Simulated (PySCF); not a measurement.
PySCF input file for Si(H)2(OH)(SiH3) (H6OSi2), SMILES O[SiH2][SiH3], PBE0/def2-TZVPD. The structure is a stationary point at PBE0-D3(BJ)/def2-SVP. The values are those of a single conformer.

```python
import numpy as np
from pyscf import gto, scf, dft, lo
from pyscf.data import radii
from pyscf.prop.polarizability import rks as pol

mol = gto.M(
    atom='''
    Si   -0.86195093   -0.20601068    0.15532766
    O    -1.34388766    1.29124233   -0.41337509
    Si    1.47207003   -0.45414560    0.01938167
    H    -1.28601615   -0.42989575    1.57681641
    H    -1.54523390   -1.21156621   -0.70574876
    H    -0.93919911    2.05702666    0.00399957
    H     2.14594619    0.62540403    0.81026805
    H     1.93759227   -0.35060613   -1.39823438
    H     1.89634468   -1.77811325    0.57396931
    ''',
    basis='def2-TZVPD',
    charge=0,
    spin=0,
    max_memory=1600,
    verbose=4,
)
mf = dft.RKS(mol, xc='pbe0').density_fit(auxbasis='def2-universal-jkfit')
mf.grids.level = 3
mf.conv_tol = 1e-10
mf.max_cycle = 100
mf.kernel()
mf.analyze()

# [left out here: the lines that compute and print the populations, bond orders and multipoles]
```

Output:

```
[...]
MO #100 energy= 1.05541277654002   occ= 0
MO #101 energy= 1.0666084284359    occ= 0
MO #102 energy= 1.12260712192633   occ= 0
MO #103 energy= 1.13295838810423   occ= 0
MO #104 energy= 1.14002393500623   occ= 0
MO #105 energy= 1.15988972308446   occ= 0
MO #106 energy= 1.17127754321085   occ= 0
MO #107 energy= 1.17989379912452   occ= 0
MO #108 energy= 1.19146224945189   occ= 0
MO #109 energy= 1.21160998014382   occ= 0
MO #110 energy= 1.22009649604566   occ= 0
MO #111 energy= 1.23081111689437   occ= 0
MO #112 energy= 1.25410094133908   occ= 0
MO #113 energy= 1.26426066864497   occ= 0
MO #114 energy= 1.3102634242432    occ= 0
MO #115 energy= 1.37486707968156   occ= 0
MO #116 energy= 1.3966711505032    occ= 0
MO #117 energy= 1.40543379387386   occ= 0
MO #118 energy= 1.46101781203632   occ= 0
MO #119 energy= 1.53109800514007   occ= 0
MO #120 energy= 1.54496739538435   occ= 0
MO #121 energy= 1.57257454059804   occ= 0
MO #122 energy= 1.58324692116321   occ= 0
MO #123 energy= 1.6295458038236    occ= 0
MO #124 energy= 1.6697607453689    occ= 0
MO #125 energy= 1.68076284539422   occ= 0
MO #126 energy= 1.70844083563417   occ= 0
MO #127 energy= 1.75368397174569   occ= 0
MO #128 energy= 1.83631376786159   occ= 0
MO #129 energy= 1.89663753959908   occ= 0
MO #130 energy= 1.90374211783525   occ= 0
MO #131 energy= 1.93257758696831   occ= 0
MO #132 energy= 1.98443935395473   occ= 0
MO #133 energy= 1.98618496775455   occ= 0
MO #134 energy= 1.99087027160413   occ= 0
MO #135 energy= 2.00753101065627   occ= 0
MO #136 energy= 2.03166672352213   occ= 0
MO #137 energy= 2.05393058349776   occ= 0
MO #138 energy= 2.07401472670239   occ= 0
MO #139 energy= 2.08893458657181   occ= 0
MO #140 energy= 2.10684993447132   occ= 0
MO #141 energy= 2.20580514818568   occ= 0
MO #142 energy= 2.25639927560823   occ= 0
MO #143 energy= 2.41163400127998   occ= 0
MO #144 energy= 2.44526399268019   occ= 0
MO #145 energy= 2.50302457333939   occ= 0
MO #146 energy= 2.52017928619259   occ= 0
MO #147 energy= 2.53755810432556   occ= 0
MO #148 energy= 2.54407418227021   occ= 0
MO #149 energy= 2.68182593083908   occ= 0
MO #150 energy= 2.79625277075591   occ= 0
MO #151 energy= 2.86776845417893   occ= 0
MO #152 energy= 2.91416049061881   occ= 0
MO #153 energy= 2.93942284932447   occ= 0
MO #154 energy= 2.95744136336575   occ= 0
MO #155 energy= 2.99952556115637   occ= 0
MO #156 energy= 3.0482392933603    occ= 0
MO #157 energy= 3.09550087552157   occ= 0
MO #158 energy= 3.53208383454806   occ= 0
MO #159 energy= 3.9159980439008    occ= 0
MO #160 energy= 5.15968809756952   occ= 0
MO #161 energy= 5.19324470014632   occ= 0
MO #162 energy= 5.24717756431402   occ= 0
MO #163 energy= 5.28358542775833   occ= 0
MO #164 energy= 5.44193089847149   occ= 0
MO #165 energy= 5.48390307786674   occ= 0
MO #166 energy= 6.23922830840327   occ= 0
MO #167 energy= 6.32638979317657   occ= 0
MO #168 energy= 6.33157218451484   occ= 0
MO #169 energy= 6.34252825848606   occ= 0
MO #170 energy= 6.38188772032321   occ= 0
MO #171 energy= 6.42906215148756   occ= 0
MO #172 energy= 6.51602403358541   occ= 0
MO #173 energy= 6.55708278124677   occ= 0
MO #174 energy= 6.62223025308615   occ= 0
MO #175 energy= 6.63589422331936   occ= 0
MO #176 energy= 6.95646757006635   occ= 0
MO #177 energy= 7.08789033861655   occ= 0
MO #178 energy= 10.7374594534055   occ= 0
MO #179 energy= 11.1929988015331   occ= 0
MO #180 energy= 43.8930864247129   occ= 0
 ** Mulliken pop on meta-lowdin orthogonal AOs  **
 ** Mulliken pop  **
pop of  0 Si 1s           1.99999
pop of  0 Si 2s           1.99972
pop of  0 Si 3s           1.04926
pop of  0 Si 4s           0.00324
pop of  0 Si 5s           0.00055
pop of  0 Si 6s           0.00023
pop of  0 Si 2px          1.99989
pop of  0 Si 2py          1.99988
pop of  0 Si 2pz          1.99989
pop of  0 Si 3px          0.84655
pop of  0 Si 3py          0.54432
pop of  0 Si 3pz          0.81892
pop of  0 Si 4px          0.00735
pop of  0 Si 4py          0.00657
pop of  0 Si 4pz          0.00733
pop of  0 Si 5px          0.00026
pop of  0 Si 5py          0.00170
pop of  0 Si 5pz          0.00064
pop of  0 Si 6px          0.00002
pop of  0 Si 6py          0.00010
pop of  0 Si 6pz          0.00004
pop of  0 Si 3dxy         0.00973
pop of  0 Si 3dyz         0.01215
pop of  0 Si 3dz^2        0.01058
pop of  0 Si 3dxz         0.00181
pop of  0 Si 3dx2-y2      0.01192
pop of  0 Si 4dxy         0.00214
pop of  0 Si 4dyz         0.00129
pop of  0 Si 4dz^2        0.00166
pop of  0 Si 4dxz         0.00215
pop of  0 Si 4dx2-y2      0.00185
pop of  0 Si 5dxy         0.00062
pop of  0 Si 5dyz         0.00067
pop of  0 Si 5dz^2        0.00071
pop of  0 Si 5dxz         0.00027
pop of  0 Si 5dx2-y2      0.00068
pop of  0 Si 4f-3         0.00046
pop of  0 Si 4f-2         0.00021
pop of  0 Si 4f-1         0.00053
pop of  0 Si 4f+0         0.00061
pop of  0 Si 4f+1         0.00061
pop of  0 Si 4f+2         0.00027
pop of  0 Si 4f+3         0.00088
pop of  1 O 1s            1.99995
pop of  1 O 2s            1.64064
pop of  1 O 3s            0.00252
pop of  1 O 4s            0.00131
pop of  1 O 5s            0.00029
pop of  1 O 6s            0.00006
pop of  1 O 2px           1.81529
pop of  1 O 2py           1.44710
pop of  1 O 2pz           1.80184
pop of  1 O 3px           0.00660
pop of  1 O 3py           0.00333
pop of  1 O 3pz           0.00523
pop of  1 O 4px           0.00107
pop of  1 O 4py           0.00071
pop of  1 O 4pz           0.00114
pop of  1 O 5px           0.00066
pop of  1 O 5py           0.00050
pop of  1 O 5pz           0.00071
pop of  1 O 3dxy          0.00222
pop of  1 O 3dyz          0.00255
pop of  1 O 3dz^2         0.00241
pop of  1 O 3dxz          0.00378
pop of  1 O 3dx2-y2       0.00178
pop of  1 O 4dxy          0.00025
pop of  1 O 4dyz          0.00027
pop of  1 O 4dz^2         0.00054
pop of  1 O 4dxz          0.00089
pop of  1 O 4dx2-y2       0.00046
pop of  1 O 5dxy          0.00036
pop of  1 O 5dyz          0.00044
pop of  1 O 5dz^2         0.00020
pop of  1 O 5dxz          0.00015
pop of  1 O 5dx2-y2       0.00044
pop of  1 O 4f-3          0.00014
pop of  1 O 4f-2          0.00012
pop of  1 O 4f-1          0.00007
pop of  1 O 4f+0          0.00020
pop of  1 O 4f+1          0.00004
pop of  1 O 4f+2          0.00021
pop of  1 O 4f+3          0.00035
pop of  2 Si 1s           1.99999
pop of  2 Si 2s           1.99972
pop of  2 Si 3s           1.13312
pop of  2 Si 4s           0.00285
pop of  2 Si 5s           0.00039
pop of  2 Si 6s           0.00010
pop of  2 Si 2px          1.99988
pop of  2 Si 2py          1.99988
pop of  2 Si 2pz          1.99988
pop of  2 Si 3px          0.93083
pop of  2 Si 3py          0.85834
pop of  2 Si 3pz          0.85652
pop of  2 Si 4px          0.00557
pop of  2 Si 4py          0.00567
pop of  2 Si 4pz          0.00600
pop of  2 Si 5px          0.00028
pop of  2 Si 5py          0.00035
pop of  2 Si 5pz          0.00034
pop of  2 Si 6px          0.00001
pop of  2 Si 6py          0.00003
pop of  2 Si 6pz          0.00003
pop of  2 Si 3dxy         0.00211
pop of  2 Si 3dyz         0.00581
pop of  2 Si 3dz^2        0.00739
pop of  2 Si 3dxz         0.00169
pop of  2 Si 3dx2-y2      0.00924
pop of  2 Si 4dxy         0.00175
pop of  2 Si 4dyz         0.00091
pop of  2 Si 4dz^2        0.00115
pop of  2 Si 4dxz         0.00172
pop of  2 Si 4dx2-y2      0.00086
pop of  2 Si 5dxy         0.00039
pop of  2 Si 5dyz         0.00020
pop of  2 Si 5dz^2        0.00026
pop of  2 Si 5dxz         0.00029
pop of  2 Si 5dx2-y2      0.00020
pop of  2 Si 4f-3         0.00026
pop of  2 Si 4f-2         0.00019
pop of  2 Si 4f-1         0.00006
pop of  2 Si 4f+0         0.00069
pop of  2 Si 4f+1         0.00059
pop of  2 Si 4f+2         0.00024
pop of  2 Si 4f+3         0.00100
pop of  3 H 1s            1.10271
pop of  3 H 2s            0.00304
pop of  3 H 3s            0.00120
pop of  3 H 2px           0.00079
pop of  3 H 2py           0.00081
pop of  3 H 2pz           0.00285
pop of  3 H 3px           0.00082
pop of  3 H 3py           0.00097
pop of  3 H 3pz           0.00108
pop of  4 H 1s            1.08058
pop of  4 H 2s            0.00328
pop of  4 H 3s            0.00056
pop of  4 H 2px           0.00124
pop of  4 H 2py           0.00168
pop of  4 H 2pz           0.00151
pop of  4 H 3px           0.00075
pop of  4 H 3py           0.00135
pop of  4 H 3pz           0.00075
pop of  5 H 1s            0.62948
pop of  5 H 2s            0.00606
pop of  5 H 3s            0.00555
pop of  5 H 2px           0.00297
pop of  5 H 2py           0.00140
pop of  5 H 2pz           0.00273
pop of  5 H 3px           0.00106
pop of  5 H 3py           0.00046
pop of  5 H 3pz           0.00089
pop of  6 H 1s            1.06630
pop of  6 H 2s            0.00267
pop of  6 H 3s            0.00046
pop of  6 H 2px           0.00099
pop of  6 H 2py           0.00143
pop of  6 H 2pz           0.00098
pop of  6 H 3px           0.00057
pop of  6 H 3py           0.00070
pop of  6 H 3pz           0.00067
pop of  7 H 1s            1.05977
pop of  7 H 2s            0.00298
pop of  7 H 3s            0.00041
pop of  7 H 2px           0.00062
pop of  7 H 2py           0.00036
pop of  7 H 2pz           0.00262
pop of  7 H 3px           0.00078
pop of  7 H 3py           0.00076
pop of  7 H 3pz           0.00053
pop of  8 H 1s            1.05905
pop of  8 H 2s            0.00288
pop of  8 H 3s            0.00047
pop of  8 H 2px           0.00060
pop of  8 H 2py           0.00227
pop of  8 H 2pz           0.00065
pop of  8 H 3px           0.00076
pop of  8 H 3py           0.00062
pop of  8 H 3pz           0.00073
 [note: PySCF takes these on meta-Lowdin orbitals]
 ** Mulliken atomic charges  **
charge of    0Si =      0.65175
charge of    1O =     -0.74680
charge of    2Si =      0.16325
charge of    3H =     -0.11428
charge of    4H =     -0.09170
charge of    5H =      0.34939
charge of    6H =     -0.07477
charge of    7H =     -0.06883
charge of    8H =     -0.06801
Dipole moment(X, Y, Z, Debye):  0.60840,  0.51105,  0.80143
Mulliken charges [ 0.2594 -0.4774 -0.0378 -0.0165 -0.0184  0.3024 -0.0076  0.004  -0.0081] spin [0. 0. 0. 0. 0. 0. 0. 0. 0.]
lowdin charges [ 0.3378 -0.3175  0.4375 -0.0715 -0.0623  0.0371 -0.1209 -0.1182 -0.122 ] spin [0. 0. 0. 0. 0. 0. 0. 0. 0.]
meta_lowdin charges [ 0.6517 -0.7468  0.1632 -0.1143 -0.0917  0.3494 -0.0748 -0.0688 -0.068 ] spin [0. 0. 0. 0. 0. 0. 0. 0. 0.]
IAO charges [ 0.75   -0.8032  0.2401 -0.1457 -0.1196  0.3724 -0.1021 -0.0956 -0.0962] spin [0. 0. 0. 0. 0. 0. 0. 0. 0.]
bond order Si1-O2: Mayer 1.162, Wiberg (Lowdin) 1.837
bond order Si1-Si3: Mayer 0.842, Wiberg (Lowdin) 0.966
bond order O2-Si3: Mayer 0.020, Wiberg (Lowdin) 0.188
bond order Si1-H4: Mayer 0.939, Wiberg (Lowdin) 0.876
bond order O2-H4: Mayer 0.015, Wiberg (Lowdin) 0.163
bond order Si3-H4: Mayer 0.014, Wiberg (Lowdin) 0.129
bond order Si1-H5: Mayer 0.953, Wiberg (Lowdin) 0.869
bond order O2-H5: Mayer 0.008, Wiberg (Lowdin) 0.174
bond order Si3-H5: Mayer 0.010, Wiberg (Lowdin) 0.124
bond order H4-H5: Mayer 0.015, Wiberg (Lowdin) 0.111
bond order Si1-H6: Mayer 0.034, Wiberg (Lowdin) 0.179
bond order O2-H6: Mayer 0.897, Wiberg (Lowdin) 1.243
bond order Si1-H7: Mayer 0.020, Wiberg (Lowdin) 0.142
bond order Si3-H7: Mayer 0.920, Wiberg (Lowdin) 0.964
bond order Si1-H8: Mayer 0.017, Wiberg (Lowdin) 0.138
bond order Si3-H8: Mayer 0.922, Wiberg (Lowdin) 0.965
bond order H7-H8: Mayer 0.012, Wiberg (Lowdin) 0.124
bond order Si1-H9: Mayer 0.006, Wiberg (Lowdin) 0.134
bond order Si3-H9: Mayer 0.939, Wiberg (Lowdin) 0.969
bond order H7-H9: Mayer 0.014, Wiberg (Lowdin) 0.125
bond order H8-H9: Mayer 0.014, Wiberg (Lowdin) 0.124
dipole / D [0.6084 0.5111 0.8014] traceless quadrupole (Buckingham) / D A [[-4.4131  1.578  -1.6992]
 [ 1.578   5.3851  2.6012]
 [-1.6992  2.6012 -0.9721]]
ESP charges [ 0.4478 -0.6064 -0.0549 -0.1058 -0.053   0.4043 -0.0166 -0.0027 -0.0127]
Isotropic polarizability 64.8819751596
Polarizability anisotropy 16.3587541249
 [note: both in bohr^3; PySCF takes this anisotropy from the diagonal elements alone, so it depends on the axes; the off-diagonal elements (xy -2.13, xz -1.07, yz -0.18) make the rotationally invariant anisotropy somewhat larger]
```

The run converged.
